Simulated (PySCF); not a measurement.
**Calculated NMR parameters of CC(=O)[Si@H](N)N([SiH3])[SiH3]**

| Quantity | Value |
| --- | --- |
| Formula | C2H12N2OSi3 |
| SMILES | CC(=O)[Si@H](N)N([SiH3])[SiH3] |
| InChI | InChI=1S/C2H12N2OSi3/c1-2(5)8(3)4(6)7/h8H,3H2,1,6-7H3/t8-/m1/s1 |
| Point group of the computed structure | C1 |
| Degrees of unsaturation | 1 |
| Carbon signals | 2 |
| Proton signals | 4 |

Structure with atom numbers: `[CH3:1][C:2](=[O:3])[Si@H:4]([NH2:5])[N:6]([SiH3:7])[SiH3:8]`; H(Xn) means a hydrogen on atom n.

How the numbers were obtained: GFN2-xTB structure, shieldings: GIAO PBE0/pcSseg-1, in PySCF (relativity neglected, no solvent, equivalent nuclei averaged, a single conformation).

Shifts are taken against calculated references (same method and geometry level): ¹H, ¹³C, ²⁹Si against TMS; ¹⁵N against NH3; H2O for ¹⁷O.

| carbon | δC, type | δH (multiplicity) | HMBC from (2–3 bonds) | span of the C tensor (ppm) |
| --- | --- | --- | --- | --- |
| C1 | 38.4, CH3 | 2.63 (s) | H(Si4) | 74 |
| C2 | 251.5, C | – | H(Si4), H(C1) | 292 |

Other nuclei:
| atoms | nucleus | environment | δ (ppm) | σ (ppm) |
| --- | --- | --- | --- | --- |
| H(Si4) | ¹H | hydrogen on a silicon bonded to C, 2 N | 4.96 | 26.75 |
| H(Si7)/H(Si8) | ¹H | hydrogen on a silicon bonded to N | 4.79 | 26.93 |
| H(N5) | ¹H | hydrogen on a nitrogen bonded to Si | 1.10 | 30.62 |
| Si4 | ²⁹Si | silicon bonded to C, 2 N, H | -48.6 | 397.8 |
| Si7/Si8 | ²⁹Si | silicon bonded to N, 3 H | -56.5 | 405.6 |
| N5 | ¹⁵N | nitrogen bonded to Si, 2 H | 33.7 | 234.0 |
| N6 | ¹⁵N | nitrogen bonded to 3 Si | 6.5 | 261.3 |
| O3 | ¹⁷O | carbonyl oxygen | 807.7 | -471.6 |

- Carbon types of the structure: 1 × C, 1 × CH3, leaving 9 H on heteroatoms.
- δC 251.5: carbonyl carbon.
- δC 38.4: methyl carbon α to a carbonyl; α to the electron-withdrawing carbonyl group.
- δH 4.79: hydrogen on a silicon bonded to N.
- δH 2.63: hydrogen on a methyl carbon α to a carbonyl; α to C=O.
- δH 1.10: hydrogen on a nitrogen bonded to Si; labile proton, position sensitive to the medium.

OH and NH positions are those of a molecule without intermolecular hydrogen bonds; in solution they move with solvent, concentration and temperature, and exchange usually removes their couplings. Shifts are as computed. Against solution values, carbons near 30 ppm lie about +3 ppm off and those near 130 ppm about +5 ppm. Of 1211 compounds with measured shifts, 218 miss one by over three times the rms of a fit or turn the order of signals round; such compounds aren't used in these exercises. Unscaled 17O shifts of doubly bonded oxygen tend to come out too high, by tens of ppm or more. Experimental scales use liquid or dissolved standards, which lie at an offset from isolated NH3 (liquid NH3: subtract about 20 ppm) and H2O (liquid H2O: subtract about 36 ppm). Multiplicities follow the n + 1 count of equivalent neighbours, as no J values were calculated; m marks all less simple cases, F and P coupling included.

Timing: the PBE0/pcSseg-1 NMR shielding run behind this (20 atoms in its input) took 64 s of wall time on one thread of Arm Neoverse V1, with a peak memory of 0.94 GiB. The host was shared with other jobs.
